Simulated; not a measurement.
Results of a calculation; reference values are marked as such.
Cs IV, 52 electrons, occupied as [Kr] 4d9 5s2 5p4 6s1 (not the ground configuration). Level of theory: scalar-relativistic Kohn-Sham, PBEsol, spin-polarised, spherical densities, finite nucleus; open shells are filled with parallel spins first (spin-orbit coupling, left out, can overturn this in heavy ions); Fermi nuclear charge, rms radius 4.8041 fm (a radial shooting solver on a logarithmic mesh with Libxc functionals).

Unscreened Slater integrals over Kohn-Sham orbitals (hartree). They are taken over the spin-up orbitals.

integral      value
F0(6s,6s)   0.26029
F0(6s,5p)   0.31320
G1(6s,5p)  0.030471
F0(6s,5s)   0.31938
G0(6s,5s)  0.018577
F0(6s,4d)   0.34276
G2(6s,4d)  0.013960
F0(5p,5p)   0.49335
F2(5p,5p)   0.26839
F0(5p,5s)   0.52184
G1(5p,5s)   0.35255
F0(5p,4d)   0.61035
F2(5p,4d)   0.18353
G1(5p,4d)  0.054912
G3(5p,4d)  0.053177
F0(5s,5s)   0.55788
F0(5s,4d)   0.67677
G2(5s,4d)  0.080811
F0(4d,4d)    1.0988
F2(4d,4d)   0.55962
F4(4d,4d)   0.37373

Derived for the open shells (J is the average intra-shell exchange parameter used in DFT+U). 4d: Racah B = F2/49 - 5 F4/441 = 0.007184 hartree, C = 35 F4/441 = 0.02966 hartree, C/B = 4.13, F4/F2 = 0.668, J = (F2 + F4)/14 = 0.06667 hartree. 5p: J = F2/5 = 0.05368 hartree.

The run behind this took 0.24 s on one thread (processor not recorded).
